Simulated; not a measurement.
An input meant for the cluster Sn₂H₃⁺ (charge 1, singlet).

```yaml
crystal:
  periodic: [false, false, false]
  atoms:
    - {symbol: Sn, position_ang: [-0.372668, 0.154791, -2.100596]}
    - {symbol: Sn, position_ang: [0.227399, 0.380249, 0.588908]}
    - {symbol: H, position_ang: [-0.789842, -1.526247, -1.720528]}
    - {symbol: H, position_ang: [0.800304, 1.794435, 1.395066]}
    - {symbol: H, position_ang: [0.134796, -0.803228, 1.837149]}
basis:
  gaussian: {orbitals: def2-mTZVPP}
total_charge: 1
hamiltonian: {xc: {name: M06-2X}}
scf: {lower_state_search: off}
output: {forces: true}
```

```sh
$ dft run in.yaml --threads 4 --pin off --events-out ev --progress --plain --max-ram 3916MiB
```

(1) Predict how the program answers.

Results:

(1) The program refused the input. The method's name isn't one that the program takes here.
```
Error: YAML parse error: error: line 12 column 19: hamiltonian.xc: no functional is named "M06-2X"; the names, which are not case-sensitive, are SVWN5, SPW92, PBE, PBE0, PBEsol, revPBE, revPBE0, RPBE, rPW86-PBE, HSE06, wPBEh, LC-wPBE, HISS, HF, BLYP, B3LYP, B3LYP5, BHLYP, CAM-B3LYP, r2SCAN, r2SCANh, r2SCAN0, r2SCAN50, B97, wB97, wB97X, wB97X-V, B97M-V, wB97M-V, B2PLYP, B2GP-PLYP, PBE0-DH, PBE-QIDH
10 |   gaussian: {orbitals: def2-mTZVPP}
11 | total_charge: 1
12 | hamiltonian: {xc: {name: M06-2X}}
13 | scf: {lower_state_search: off}
14 | output: {forces: true}
```

The run behind this (5 atoms in its input) lasted 0.05 s of wall time on 4 threads of Arm Neoverse V2. The host was shared, so the time is rough. The program was a development build.
